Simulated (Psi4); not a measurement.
ClTl (SMILES [Cl][Tl]), singlet, geometry from GFN2-xTB (such geometries of metal compounds can be far from the true shape) (core potentials on Tl), with bond 2-1 at 1.5 times its length.

Input for Psi4:
```
memory 2 GB

molecule mol {
0 1
Tl   -0.000000   -0.000000   -0.449804
Cl    0.000000    0.000000    3.439681
}

set {
  basis def2-svp
  reference rhf
  stability_analysis check
  scf_type pk
}

energy('scf')
print_variables()
```

Question: What dipole moment does HF/def2-SVP in Psi4 give?

Answer: 13.92 D

Question: Predict the number of basis functions from HF/def2-SVP.

Answer: 44

Question: Give the nuclear repulsion energy at the level HF/def2-SVP.

Answer: 48.5710 Eh

Question: What total energy does HF/def2-SVP give?

Answer: -630.8679 Eh
